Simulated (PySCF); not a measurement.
Isomers of C10H10O2, from PBE0-D3(BJ)/def2-SVP geometry optimisation, gas phase in PySCF. One conformer each, no zero-point energy, no frequencies.

Question: Which isomer lies lower at this level?
A. `[CH2:1]=[CH:2][c:3]1[cH:4][cH:5][c:6]([O:7][C:8]([CH3:9])=[O:10])[cH:11][cH:12]1` with C1–C2–C3–C4 -179°, C5–C6–O7–C8 9°, C6–O7–C8–C9 179° (4-acetoxystyrene): A = 3502, B = 425.1, C = 380.4 MHz, dipole 1.80 D
B. `[O:1]=[C:2]([OH:3])[c:4]1[cH:5][cH:6][c:7]([CH:8]2[CH2:9][CH2:10]2)[cH:11][cH:12]1` with O1–C2–O3–H 0°, O1–C2–C4–C5 -178°, C6–C7–C8–C9 -144°: A = 3066, B = 450.2, C = 405.0 MHz, dipole 2.49 D

Answer: B. That is `O=C(O)C1=CC=C(C2CC2)C=C1`, 9.9 kcal/mol below the other.

```
               SMILES                                                                       mapped SMILES      E (Eh)  relative (kcal/mol)  relative (kJ/mol)  dipole (D)
O=C(O)c1ccc(C2CC2)cc1  [O:1]=[C:2]([OH:3])[c:4]1[cH:5][cH:6][c:7]([CH:8]2[CH2:9][CH2:10]2)[cH:11][cH:12]1  -536.55409                  0.0                0.0        2.49
 C=Cc1ccc(OC(C)=O)cc1    [CH2:1]=[CH:2][c:3]1[cH:4][cH:5][c:6]([O:7][C:8]([CH3:9])=[O:10])[cH:11][cH:12]1  -536.53835                  9.9               41.3        1.80
```

As drawn, the lower has a three-membered ring and an O–H bond, which the higher lacks; the higher has a C=C bond outside aromatic rings, which the lower lacks.

Time and hardware: of two timed runs behind this (PBE0-D3(BJ)/def2-SVP geometry optimisation; inputs of 22 atoms), the shorter took 11 min of wall time and the longer 12 min, on one thread (processor not recorded).
